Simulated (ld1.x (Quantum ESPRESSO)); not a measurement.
# PBE TM dataset for cobalt, scalar-relativistic all-electron reference.

cobalt (Co), norm-conserving Troullier–Martins (Kleinman–Bylander form), made with ld1.x (Quantum ESPRESSO) 7.5 (PBE, scalar-relativistic). Core [Ar], reference 3d7 4s0 4p0 (charge +2). Waves: 4s (bound, empty): rc 1.65 bohr; 3d (bound): rc 1.20 bohr; 4p (bound, empty): rc 2.25 bohr. Local part: the p channel. Core correction: a·sin(br)/r model core, default radius (core density twice the valence density).

(1) Is a potential produced?

Answers

(1) No. ld1.x (Quantum ESPRESSO) 7.5 stopped with "run_pseudo: Errors in PS-KS equation": the pseudo-atom solver did not find the valence states with the expected number of nodes, which is the usual sign of a ghost state.

Timing: the run behind this lasted 0.27 s of wall time on one thread (processor not recorded).
